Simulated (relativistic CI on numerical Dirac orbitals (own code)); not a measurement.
Calculated levels, Ra¹⁴⁺

These numbers are calculated, not measured: Dirac-Coulomb-Breit CI, orbitals from a KLI potential per configuration, a model potential for QED, unscaled Slater integrals (own radial code, finite nucleus).

Configurations in the expansion (outside the closed core [Kr] 4d10 4f14): 5s²5p⁶5d⁶, 5s²5p⁶5d⁵5f, 5s²5p⁵5d⁷, 5s²5p⁶5d⁵6s, 5s²5p⁶5d⁵6p, 5s²5p⁶5d⁵5g, 5s5p⁶5d⁷, 5s²5p⁵5d⁶5f, 5s²5p⁶5d⁴5f6s, 5s²5p⁶5d⁴6s6p, 5s²5p⁶5d⁵7s, 5s²5p⁵5d⁶5g, 5s²5p⁵5d⁶6s, 5s²5p⁶5d⁵7p, 5s²5p⁶5d⁵8s, 5s²5p⁶5d⁴6s², 5s²5p⁶5d³5f6s², 5s²5p⁶5d³6s²6p, 5s²5p⁶5d³5g6s², 5p⁶5d⁸, 5p⁵5d⁹, 5s5p⁶5d⁵6s², 5s5p⁶5d⁴5f6s², 5s5p⁶5d⁴6s²6p, 5s5p⁶5d⁴5g6s². Double excitations out of closed p, d and f shells are left out; levels of such configurations are missing from the list, as are those of other unlisted configurations, and high levels can miss mixing partners. These lack a partner that the ground configuration has and come out too high: 5s²5p⁵5d⁶5f, 5s²5p⁵5d⁶5g, 5s²5p⁵5d⁶6s.

The lowest level is 5s²5p⁶5d⁶ ⁵D4, with 48 % of that term; Hund's rules for 5s²5p⁶5d⁶ give ⁵D with J = 4, in agreement.

```
No.  Configuration  Term  J  E (cm⁻¹)   %  Next component (%)  Lifetime (s)
  1      5s²5p⁶5d⁶    ⁵D  4       0.0  48               33 ³F              
  2      5s²5p⁶5d⁶    ³P  2   12544.1  41               24 ⁵D      3.21e+02
  3      5s²5p⁶5d⁶    ³P  0   35767.0  39               37 ⁵D      4.95e+00
  4      5s²5p⁶5d⁶    ⁵D  3   39078.2  75               15 ³F      5.92e-04
  5      5s²5p⁶5d⁶    ⁵D  4   46241.7  34               24 ³H      5.04e-04
  6      5s²5p⁶5d⁶    ⁵D  1   47227.1  61               25 ³P      6.07e-04
  7      5s²5p⁶5d⁶    ³G  5   58162.5  56               43 ³H      2.30e-03
  8      5s²5p⁶5d⁶    ³H  6   58456.3  71               28 ¹I      1.32e+01
  9      5s²5p⁶5d⁶    ³F  2   68750.5  52               26 ¹D      6.22e-04
 10      5s²5p⁶5d⁶    ³G  3   70326.4  32               29 ³F      6.68e-04
 11      5s²5p⁶5d⁶    ⁵D  2   85167.3  41               24 ³D      3.65e-04
 12      5s²5p⁶5d⁶    ³P  0   88961.7  86                8 ¹S      1.38e-03
 13      5s²5p⁶5d⁶    ³D  1   89171.9  48               41 ³P      7.76e-04
 14      5s²5p⁶5d⁶    ³G  4   90029.8  41               30 ¹G      2.77e-03
 15      5s²5p⁶5d⁶    ³P  2   97220.5  42               27 ³D      2.79e-04
 16      5s²5p⁶5d⁶    ³F  3   97325.1  51               31 ¹F      7.77e-04
 17      5s²5p⁶5d⁶    ¹S  0  101479.5  50               46 ⁵D      1.63e-04
 18      5s²5p⁶5d⁶    ³F  4  104262.5  43               36 ³H      2.03e-04
 19      5s²5p⁶5d⁶    ³H  5  109714.8  56               43 ³G      4.12e-04
 20      5s²5p⁶5d⁶    ³D  3  110983.6  30               27 ¹F      2.39e-04
 21      5s²5p⁶5d⁶    ¹I  6  116359.3  71               28 ³H      5.64e-04
 22      5s²5p⁶5d⁶    ³G  3  118892.9  47               40 ³F      3.58e-04
 23      5s²5p⁶5d⁶    ³P  1  127733.6  60               38 ³D      3.05e-04
 24      5s²5p⁶5d⁶    ¹G  4  130954.0  60               21 ³F      3.75e-04
 25      5s²5p⁶5d⁶    ¹D  2  132135.2  38               30 ³F      3.05e-04
 26      5s²5p⁶5d⁶    ³F  2  151633.7  75               13 ³P      1.86e-04
 27      5s²5p⁶5d⁶    ³F  4  154849.1  68               20 ¹G      2.39e-04
 28      5s²5p⁶5d⁶    ³P  1  158781.9  72               27 ⁵D      7.68e-05
 29      5s²5p⁶5d⁶    ¹G  4  181300.6  56               17 ³F      1.13e-04
 30      5s²5p⁶5d⁶    ¹D  2  186974.5  49               36 ³P      2.02e-04
```

Energies count from the lowest computed level; lifetimes are radiative, by E1, M1, E2, M2, E3 decay to levels of this space only.

The mean weight of the leading LS term, summed over parents, in these 30 levels is 53 %, and that of the leading jj configuration (from the same eigenvectors) 84 %, so jj coupling describes them better and the LS labels are nominal.

At this charge energies of transitions that change n are usually good to better than 1 %, and those within a shell (Δn = 0) to a few per cent. Terms inside the open d or f shell come out 10 to 20 % too wide with unscaled integrals. Levels and lines within the n = 5 or 6 shells can be off by up to 10 % or somewhat more, and those that change n by about 2 %, since core polarisation is missing.

LS names give the leading component of a level, which can be under half, so a name can repeat, a term be missing and a line seem to break the LS rules.

The run behind this took 10 s of wall time on one thread of Intel Xeon 6975P-C (Granite Rapids). The host was shared, so the time is rough.
